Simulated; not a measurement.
`[CH3][InH][Br]` + `CCO` → `CC[O][InH][CH3]` + HBr  (ligand exchange at the In–Br bond)

Computed with an electronic-structure code on PBE0-D4/def2-TZVP structures; ΔE is electronic, products minus reactants. CCSD(T)/CBS adds triple-zeta CCSD(T) − MP2 to the extrapolated MP2 energy (def2 sets, frozen cores). DFT in def2-TZVPP. B3LYP here is the variant with VWN-RPA as its local correlation; programs differ in this. HSE06 is defined as in plane-wave codes. def2 core potentials past Kr. For Br, In outer-core shells are correlated without core-valence functions, which leaves a few kJ/mol of doubt a bond. Scalar relativity is left out up to krypton. Each species was taken in one conformer, which may not be the lowest.

`[CH3][InH][Br]`:

Cartesian coordinates in Å:
```
C 0.541 0.177 0.916
In -0.379 0.116 -1.007
Br -1.869 -1.876 -1.244
H 1.185 1.048 1.031
H -0.241 0.196 1.676
H 1.126 -0.733 1.051
H -0.363 1.073 -2.423
```

`CCO`:

```xyz
9

C    -0.659    0.332   -0.538
C     0.144   -0.464    0.468
O     1.538   -0.361    0.264
H    -1.731    0.189   -0.380
H    -0.414    0.022   -1.557
H    -0.452    1.403   -0.448
H    -0.086   -1.528    0.379
H    -0.124   -0.161    1.490
H     1.783    0.566    0.323
```

`CC[O][InH][CH3]`:

Z-matrix (Å, degrees):
```
C
C 1 1.516
H 1 1.095 2 110.8
H 1 1.092 2 110.2 3 -119.6
H 1 1.094 2 111.3 3 119.9
O 2 1.398 1 112.4 3 63.9
H 2 1.099 1 109.1 3 -176.4
H 2 1.103 1 108.9 3 -61.0
In 6 2.000 2 123.0 1 -81.0
C 9 2.141 6 113.7 2 -4.4
H 9 1.708 6 109.8 2 176.3
H 10 1.090 9 111.1 6 -141.4
H 10 1.092 9 109.4 6 99.0
H 10 1.090 9 109.8 6 -20.2
```

HBr:

Z-matrix (Å, degrees):
```
Br
H 1 1.420
```

(1) Is it downhill or uphill in electronic energy at CCSD(T)/CBS, and by how much? (Best estimate.)

(2) What do these levels give: LDA (SPW92), HSE06-D4, BHLYP-D4, CAM-B3LYP-D4, ωB97X-V, revPBE, B3LYP, r2SCANh, BHLYP, CCSD/def2-SVP, MP2/def2-QZVPP, SCS-MP2/def2-QZVPP? (Best estimate.)

Largest T1 diagnostic among the species: 0.015.

Answers

(1) Computed: Uphill: ΔE = +111.2 kJ/mol.

(2) Computed: LDA (SPW92) 106.4, HSE06-D4 122.0, BHLYP-D4 125.1, CAM-B3LYP-D4 111.8, ωB97X-V 115.0, revPBE 117.2, B3LYP 119.7, r2SCANh 120.5, BHLYP 129.9, CCSD/def2-SVP 109.9, MP2/def2-QZVPP 112.1, SCS-MP2/def2-QZVPP 112.4 kJ/mol.

At CCSD(T), def2-SVP lies −6.0 kJ/mol from the extrapolated value and def2-TZVPP −2.4 kJ/mol. The D4 term adds −7.4 kJ/mol with B3LYP and −4.4 kJ/mol with PBE0; it sums over pairs of atoms, weighted by their polarisabilities, and B3LYP, whose exchange is more repulsive, gets the larger term.

Wall-clock times of runs on species here (2 to 14 atoms): CCSD(T)/def2-SVP single point (4 runs), 0.45 to 4.3 s each on 2 to 4 threads, plus one NVIDIA H100 GPU for one of the runs; B3LYP-D4/def2-TZVPP single point (4 runs), 0.55 to 4.2 s each on 2 to 4 threads, plus one NVIDIA H100 GPU for one of the runs; MP2/def2-QZVPP single point (3 runs), 4.1 to 17 s each on 2 to 4 threads, plus one NVIDIA H100 GPU for one of the runs; PBE0-D4/def2-TZVP vibrational analysis (4 runs), 3.5 to 98 s each on 2 to 4 threads, plus one NVIDIA H100 GPU for one of the runs. The processor was AMD EPYC 7R13 (where recorded). Some hosts and some GPUs were shared, so the times are rough. The program was a development build.
